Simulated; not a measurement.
PBE exchange is replaced step by step with exact exchange (0 % is PBE, 25 % PBE0; no dispersion term), basis def2-SVP. System: `C[Si](C)(C)[Si](C)(C)[Si](C)(C)[Si](C)(C)[Si](C)(C)[Si](C)(C)[Si](C)(C)C`. Charge 0, multiplicity 1. Geometry: PBE-D4/def2-SVP.

Geometry of the singlet:

```xyz
71

C    -2.814    5.574   -1.519
Si   -1.935    3.896   -1.703
C    -1.501    3.634   -3.536
C    -3.117    2.517   -1.146
Si    0.052    3.945   -0.428
C     1.260    5.147   -1.298
C    -0.312    4.627    1.319
Si    1.080    1.819   -0.308
C     0.833    0.897   -1.960
C     2.956    2.085   -0.053
Si    0.296    0.597    1.552
C     1.048    1.408    3.112
C    -1.604    0.630    1.728
Si    1.029   -1.651    1.472
C     2.780   -1.765    0.719
C     1.110   -2.303    3.268
Si   -0.499   -3.018    0.305
C    -2.024   -3.298    1.422
C    -1.081   -2.242   -1.340
Si    0.500   -5.104   -0.168
C    -0.833   -6.319   -0.774
C     1.807   -4.898   -1.534
C     1.329   -5.824    1.385
H    -3.742    5.608   -2.128
H    -3.094    5.767   -0.463
H    -2.160    6.406   -1.853
H    -0.823    4.432   -3.904
H    -2.417    3.653   -4.163
H    -0.997    2.659   -3.697
H    -4.044    2.527   -1.758
H    -2.649    1.517   -1.254
H    -3.411    2.636   -0.083
H     0.817    6.161   -1.392
H     1.510    4.790   -2.318
H     2.207    5.239   -0.727
H     0.617    4.697    1.922
H    -1.026    3.979    1.867
H    -0.754    5.644    1.256
H     1.362   -0.079   -1.953
H     1.235    1.498   -2.802
H    -0.238    0.699   -2.162
H     3.496    1.117    0.001
H     3.156    2.642    0.885
H     3.384    2.671   -0.893
H     0.733    2.468    3.206
H     0.724    0.870    4.026
H     2.157    1.383    3.078
H    -1.915    0.068    2.634
H    -1.980    1.669    1.825
H    -2.104    0.169    0.853
H     3.489   -1.107    1.263
H     3.167   -2.804    0.782
H     2.785   -1.463   -0.348
H     1.835   -1.714    3.868
H     1.424   -3.367    3.297
H     0.120   -2.227    3.762
H    -1.732   -3.775    2.380
H    -2.759   -3.962    0.921
H    -2.532   -2.340    1.657
H    -1.807   -2.912   -1.848
H    -1.578   -1.264   -1.173
H    -0.231   -2.075   -2.031
H    -1.609   -6.482    0.002
H    -1.340   -5.934   -1.683
H    -0.389   -7.306   -1.025
H     2.611   -4.201   -1.224
H     2.277   -5.874   -1.781
H     1.352   -4.498   -2.463
H     2.162   -5.179    1.732
H     0.606   -5.923    2.220
H     1.745   -6.833    1.177
```

Single mean-field runs in def2-SVP are fitted with def2-universal-jkfit.

```tsv
exact exchange (%)	HOMO (eV)	LUMO (eV)	gap (eV)
0	-4.99	-0.64	4.35
5	-5.19	-0.51	4.69
10	-5.39	-0.37	5.03
15	-5.60	-0.23	5.37
25	-6.00	0.06	6.06
50	-7.05	0.77	7.82
```

Task: Fit a straight line to the column «gap (eV)» against the share of exact exchange and predict its value at 35 %.

Result: With x = exact exchange (%) and y = gap (eV): mean x = 17.5, mean y = 5.553; Σ(x − x̄)(y − ȳ) = 113.7, Σ(x − x̄)² = 1638; slope b = 0.06941, intercept a = ȳ − b·x̄ = 4.338. The residuals of the fitted rows reach 0.01. At x = 35 the line gives 4.338 + (0.06941 × 35) = 6.77; the run gave 6.76, 0.01 less than the line.

Timing: 7 timed runs behind this (inputs of 71 atoms) took 6.5 to 11 s of wall time each (median 8 s), on one NVIDIA H100 GPU, with 2 threads of AMD EPYC 7R13. For example: PBE-D4/def2-SVP single point, 7.5 s. Launch command: `dft run in.yaml --threads 2 --pin off --events-out ev --progress --plain --max-ram 32768MiB --backend cuda --devices 0, --max-vram 18GiB`. The hosts and some GPUs were shared, and the program was a development build.
